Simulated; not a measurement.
Relaxation of Mo(O)3 (intended: SMILES [O]=[Mo](=[O])=[O]; all coordinates scaled by 0.88). Method: B3LYP (VWN5)/def2-TZVP with def2 ECPs, restricted.

Input:
```yaml
crystal:
  periodic: [false, false, false]
  atoms:
    - { symbol: Mo, position_ang: [0.1784, -0.1481, -0.2214] }
    - { symbol: O, position_ang: [-1.011, -0.9695, -0.0261] }
    - { symbol: O, position_ang: [-0.1506, 1.1726, -0.7437] }
    - { symbol: O, position_ang: [0.9832, -0.0549, 0.9912] }
basis:
  gaussian: { orbitals: def2-TZVP }
hamiltonian:
  xc: b3lyp5
magnetization:
  spin_polarized: false
relax:
  f_tol: 0.004
  max_steps: 150
  escape_saddle: false
```

Output:

```
[...]
integrals: 0.05 GiB planned
824 factors; their error is unknown
mean field: 0.47 GiB planned
mean field evaluation 1: about -7972.1928 eV, gradient 1.1e2 eV
mean field evaluation 2: about -7876.0118 eV, gradient 2.5e2 eV
mean field evaluation 4: about -7989.5282 eV, gradient 1.0e1 eV
mean field evaluation 8: about -7989.7150 eV, gradient 4.9e-2 eV
mean field evaluation 16: about -7989.7951 eV, gradient 3.8e-5 eV
mean field -7989.79512301 eV, -293.6195550931 hartree, gradient 3.8e-5 eV, S^2 0.000000; 0 other end points of the search recorded, 0 dependent functions left out
the calculation of the forces begins
reference -7989.79536282 eV, -293.6195639060 hartree; 19, 19 occupied and 114, 114 virtual orbitals, 824 factors
relax step   1: F+E_penalty+E_count = -7989.79512301 eV  Δ(F+E_penalty+E_count) = +0.000e0 eV  max|allowed force component| = 2.483e1 eV/Å  Δτ_max = 0.0000 Å  (31 SCF iters, accepted)
these checks for a lower state are left out or cut short: starts, cluster_reference, orbital_swaps, neighbouring_geometries, increment
integrals: 0.05 GiB planned
824 factors; their error is unknown
mean field: 0.45 GiB planned
mean field -7997.88934238 eV, -293.9170121682 hartree, gradient 2.7e-5 eV, S^2 0.000000; 0 other end points of the search recorded, 0 dependent functions left out
the calculation of the forces begins
reference -7997.88958515 eV, -293.9170210900 hartree; 19, 19 occupied and 114, 114 virtual orbitals, 824 factors
relax step   2: F+E_penalty+E_count = -7997.88934238 eV  Δ(F+E_penalty+E_count) = -8.094e0 eV  max|allowed force component| = 2.789e0 eV/Å  Δτ_max = 0.1829 Å  (46 SCF iters, accepted)
these checks for a lower state are left out or cut short: starts, cluster_reference, orbital_swaps, neighbouring_geometries, increment
integrals: 0.05 GiB planned
824 factors; their error is unknown
mean field: 0.45 GiB planned
mean field evaluation 32: about -7998.0870 eV, gradient 7.5e-6 eV
mean field -7998.08704450 eV, -293.9242775874 hartree, gradient 7.6e-6 eV, S^2 0.000000; 0 other end points of the search recorded, 0 dependent functions left out
the calculation of the forces begins
reference -7998.08728952 eV, -293.9242865916 hartree; 19, 19 occupied and 114, 114 virtual orbitals, 824 factors
relax step   3: F+E_penalty+E_count = -7998.08704450 eV  Δ(F+E_penalty+E_count) = -1.977e-1 eV  max|allowed force component| = 5.306e-1 eV/Å  Δτ_max = 0.0299 Å  (36 SCF iters, accepted)
these checks for a lower state are left out or cut short: starts, cluster_reference, orbital_swaps, neighbouring_geometries, increment
integrals: 0.05 GiB planned
824 factors; their error is unknown
mean field: 0.45 GiB planned
mean field -7998.09687997 eV, -293.9246390341 hartree, gradient 1.0e-5 eV, S^2 0.000000; 0 other end points of the search recorded, 0 dependent functions left out
the calculation of the forces begins
reference -7998.09712449 eV, -293.9246480201 hartree; 19, 19 occupied and 114, 114 virtual orbitals, 824 factors
relax step   4: F+E_penalty+E_count = -7998.09687997 eV  Δ(F+E_penalty+E_count) = -9.835e-3 eV  max|allowed force component| = 2.289e-2 eV/Å  Δτ_max = 0.0149 Å  (36 SCF iters, accepted)
these checks for a lower state are left out or cut short: starts, cluster_reference, orbital_swaps, neighbouring_geometries, increment
integrals: 0.05 GiB planned
824 factors; their error is unknown
mean field: 0.45 GiB planned
mean field -7998.09693444 eV, -293.9246410357 hartree, gradient 2.6e-5 eV, S^2 0.000000; 0 other end points of the search recorded, 0 dependent functions left out
the calculation of the forces begins
reference -7998.09717876 eV, -293.9246500143 hartree; 19, 19 occupied and 114, 114 virtual orbitals, 824 factors
relax step   5: F+E_penalty+E_count = -7998.09693444 eV  Δ(F+E_penalty+E_count) = -5.447e-5 eV  max|allowed force component| = 1.067e-3 eV/Å  Δτ_max = 0.0027 Å  (37 SCF iters, accepted)
integrals: 0.05 GiB planned
824 factors; their error is unknown
mean field: 0.45 GiB planned
mean field evaluation 64: about -7998.0969 eV, gradient 2.6e-1 eV
mean field -7998.09693444 eV, -293.9246410357 hartree, gradient 2.6e-5 eV, S^2 0.000000; 1 other end points of the search recorded, 0 dependent functions left out
the calculation of the forces begins
reference -7998.09717876 eV, -293.9246500143 hartree; 19, 19 occupied and 114, 114 virtual orbitals, 824 factors
Total energy: -7998.09717876 eV, -293.9246500143 hartree
Atom 0 at     0.227714    -0.185401    -0.280012 Å, force     0.000701    -0.000586    -0.000785 eV/Å
Atom 1 at    -1.177868    -1.117854    -0.021663 Å, force    -0.000885    -0.000531     0.000211 eV/Å
Atom 2 at    -0.184423     1.366127    -0.858601 Å, force    -0.000348     0.001067    -0.000390 eV/Å
Atom 3 at     1.134577    -0.062772     1.160276 Å, force     0.000532     0.000049     0.000965 eV/Å
Dipole moment:     0.580127    -0.472373    -0.713350 e Å
```

Vibrations at the relaxed geometry, end of the output:

```
these checks for a lower state are left out or cut short: stability, starts, cluster_reference, orbital_swaps, neighbouring_geometries, increment
integrals: 0.05 GiB planned
824 factors; their error is unknown
mean field: 0.45 GiB planned
mean field -7998.09691334 eV, -293.9246402603 hartree, gradient 1.6e-6 eV, S^2 0.000000; 0 other end points of the search recorded, 0 dependent functions left out
the calculation of the forces begins
reference -7998.09715763 eV, -293.9246492379 hartree; 19, 19 occupied and 114, 114 virtual orbitals, 824 factors
Total energy: -7998.09717815 eV, -293.9246499921 hartree
Atom 0 at     0.227714    -0.185401    -0.280012 Å, force     0.000670    -0.000546    -0.000824 eV/Å
Atom 1 at    -1.177868    -1.117854    -0.021663 Å, force    -0.000890    -0.000532     0.000205 eV/Å
Atom 2 at    -0.184423     1.366127    -0.858601 Å, force    -0.000339     0.001025    -0.000378 eV/Å
Atom 3 at     1.134577    -0.062772     1.160276 Å, force     0.000559     0.000052     0.000997 eV/Å
Dipole moment:     0.580128    -0.472375    -0.713349 e Å
Vibrations: 250.42 338.71 338.71 973.67 973.69 1012.75 cm⁻¹, zero-point energy 0.241023 eV
```

Outcome: the intended bonds are there; minimum. Bonds are judged by distance (1.2 times the sum of covalent radii, 1.32 for bridging hydrogen, 1.5 where pieces are held stiffly; atoms across a flat four-ring of two O, N, S or halogen bridges, and doubly bridged s-block atoms, are not joined).
